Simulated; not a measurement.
Geometry (Å), basis def2-TZVP:
```xyz
2

C      0.00000     0.00000    -0.76528
F      0.00000     0.00000     0.51019
```

Output of a run of the program:

```
WARN dft: RAYON_NUM_THREADS=1 ignored (pool sized by the plan → 1); use --threads N
Functional definition: PBE0
integrals: 0.01 GiB planned
336 factors; their error is unknown
mean field: 0.13 GiB planned
mean field evaluation 1: about -3746.5372 eV, gradient 9.8e0 eV
mean field evaluation 2: about -3746.7213 eV, gradient 8.0e0 eV
mean field evaluation 4: about -3746.8837 eV, gradient 6.6e-1 eV
mean field evaluation 8: about -3746.9002 eV, gradient 1.1e-2 eV
mean field -3746.90015927 eV, -137.6960411129 hartree, gradient 6.5e-5 eV, S^2 0.754445; 0 other end points of the search recorded, 0 dependent functions left out
the calculation of the forces begins
reference -3746.90017672 eV, -137.6960417543 hartree; 8, 7 occupied and 54, 55 virtual orbitals, 336 factors
relax step   1: F+E_penalty+E_count = -3746.90015927 eV  Δ(F+E_penalty+E_count) = +0.000e0 eV  max|allowed force component| = 3.396e-1 eV/Å  Δτ_max = 0.0000 Å  (27 SCF iters, accepted)
these checks for a lower state are left out or cut short: starts, cluster_reference, orbital_swaps, neighbouring_geometries, increment
integrals: 0.01 GiB planned
336 factors; their error is unknown
mean field: 0.13 GiB planned
mean field evaluation 16: about -3746.8872 eV, gradient 2.8e-1 eV
mean field -3746.90113523 eV, -137.6960769788 hartree, gradient 2.6e-5 eV, S^2 0.754430; 0 other end points of the search recorded, 0 dependent functions left out
the calculation of the forces begins
reference -3746.90115268 eV, -137.6960776201 hartree; 8, 7 occupied and 54, 55 virtual orbitals, 336 factors
relax step   2: F+E_penalty+E_count = -3746.90113523 eV  Δ(F+E_penalty+E_count) = -9.760e-4 eV  max|allowed force component| = 1.557e-1 eV/Å  Δτ_max = 0.0020 Å  (33 SCF iters, accepted)
these checks for a lower state are left out or cut short: starts, cluster_reference, orbital_swaps, neighbouring_geometries, increment
integrals: 0.01 GiB planned
336 factors; their error is unknown
mean field: 0.13 GiB planned
mean field -3746.90138894 eV, -137.6960863025 hartree, gradient 2.5e-5 eV, S^2 0.754418; 0 other end points of the search recorded, 0 dependent functions left out
the calculation of the forces begins
reference -3746.90140639 eV, -137.6960869437 hartree; 8, 7 occupied and 54, 55 virtual orbitals, 336 factors
relax step   3: F+E_penalty+E_count = -3746.90138894 eV  Δ(F+E_penalty+E_count) = -2.537e-4 eV  max|allowed force component| = 3.155e-3 eV/Å  Δτ_max = 0.0017 Å  (33 SCF iters, accepted)
these checks for a lower state are left out or cut short: starts, cluster_reference, orbital_swaps, neighbouring_geometries, increment
integrals: 0.01 GiB planned
336 factors; their error is unknown
mean field: 0.13 GiB planned
mean field evaluation 32: about -3746.8876 eV, gradient 1.4e-1 eV
mean field -3746.90138901 eV, -137.6960863052 hartree, gradient 2.7e-5 eV, S^2 0.754419; 0 other end points of the search recorded, 0 dependent functions left out
the calculation of the forces begins
reference -3746.90140646 eV, -137.6960869464 hartree; 8, 7 occupied and 54, 55 virtual orbitals, 336 factors
relax step   4: F+E_penalty+E_count = -3746.90138901 eV  Δ(F+E_penalty+E_count) = -7.389e-8 eV  max|allowed force component| = 1.669e-3 eV/Å  Δτ_max = 0.0000 Å  (20 SCF iters, accepted)
integrals: 0.01 GiB planned
336 factors; their error is unknown
mean field: 0.13 GiB planned
mean field -3746.90138901 eV, -137.6960863052 hartree, gradient 3.1e-5 eV, S^2 0.754419; 1 other end points of the search recorded, 0 dependent functions left out
the calculation of the forces begins
reference -3746.90140646 eV, -137.6960869464 hartree; 8, 7 occupied and 54, 55 virtual orbitals, 336 factors
Total energy: -3746.90140646 eV, -137.6960869464 hartree
Atom 0 at     0.000000     0.000000    -0.761705 Å, force     0.000000     0.000000     0.001670 eV/Å
Atom 1 at    -0.000000    -0.000000     0.506612 Å, force    -0.000000    -0.000000    -0.001670 eV/Å
Dipole moment:     0.000000     0.000000     0.167125 e Å
```

Write an input that produces this run.

This is not unique; one that fits is 
Input:
```yaml
crystal:
  periodic: [false, false, false]
  atoms:
    - {symbol: C, position_ang: [-0.00000000, -0.00000000, -0.76527862]}
    - {symbol: F, position_ang: [0.00000000, 0.00000000, 0.51018575]}
basis:
  gaussian:
    orbitals: def2-TZVP
hamiltonian:
  xc: {name: PBE0}
magnetization: {spin_polarized: true, initial_magnetization: 1}
relax: {f_tol: 0.003, max_steps: 100}
```
